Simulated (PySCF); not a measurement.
**Polarisability of `Cc1coc[n+]1C`**

Species: C₅H₈NO (charge +1).
Structure used (GFN2-xTB, normal-mode sample at 600 K), in Å, numbered top down from 1:
```xyz
15
C5H8NO angstrom
C      1.5756   -0.9335   -0.1877
C      0.6848    0.2529   -0.0100
C      0.9936    1.6098    0.0234
O     -0.1348    2.2727    0.1728
C     -1.1769    1.4243    0.0274
N     -0.6600    0.2218    0.0858
C     -1.4508   -1.0201    0.0652
H      1.2457   -1.5250   -1.0092
H      2.6441   -0.6282   -0.1438
H      1.4100   -1.5708    0.6549
H      1.9834    1.8889   -0.1228
H     -2.2211    1.8332    0.1436
H     -1.4710   -1.3674   -1.0041
H     -2.4527   -0.6132    0.6137
H     -0.9164   -1.8609    0.6864
```

Level: PBE0/def2-SVPD (PySCF), static field, nuclei fixed, core orbitals frozen in the response. The polarisability tensor in these axes (au):

```
x   75.30 -2.09 -1.42
y   -2.09 71.57  1.00
z   -1.42  1.00 43.41
```

Question: Diagonalise the tensor; give its mean and Δα, where Δα² is half the sum of the squared differences of the eigenvalues.

Answer: Principal values 43.31, 70.63 and 76.32 au; mean 63.42 au = 9.40 Å³ = 10.46 × 10⁻⁴⁰ C²·m²/J; Δα = 30.56 au (48 % of the mean).

Question: Along which axes do the principal values lie, and how far do the nuclei extend along each?

Answer: Largest value along (0.91, -0.41, -0.05), where the nuclei span 5.45 Å; middle along (0.41, 0.91, 0.01), 4.60 Å; least along (0.04, -0.03, 1.00), 1.79 Å. The response follows the extents in order.

Question: Give the eigenvalues of the traceless quadrupole moment Θ = ½Σq(3rr − r²1), origin at the centre of nuclear charge.

Answer: -13.15, 1.83, 11.32 D·Å. The values depend on the origin, since the species is charged. The electronic extent ⟨r²⟩ about the same centre is 671 bohr², a root-mean-square distance of 1.90 Å for the 52 electrons.

Question: What depolarisation ratio follows for Rayleigh scattering of linearly polarised light, taking the static tensor?

Answer: ρ = 3Δα²/(45ᾱ² + 4Δα²) = 2802.1/(181011 + 3736.2) = 0.0152.

Question: In TDDFT the mean static polarisability is Σ f/ω² over all singlet excitations (ω in hartree). How much of it do the 5 lowest give? Their energies (eV) and oscillator strengths: 5.42, 0.1383; 7.13, 0.0363; 7.48, 0.0024; 7.59, 0.0145; 7.86, 0.2154.

Answer: They add up to 6.81 au, 10.7 % of the 63.42 au; the largest single term is 3.48 au, from the state at 5.42 eV. Terms in order: 3.48, 0.53, 0.03, 0.19, 2.58 au. Higher excitations give the rest. The strengths listed sum to 0.407.

The geometry is no minimum: it is one classical normal-mode sample at 600 K about the GFN2-xTB minimum, 1.16 eV above it at that level.

The TDDFT PBE0/def2-SVPD run behind this (15 atoms in its input) took 63 s of wall time on one thread (processor not recorded).
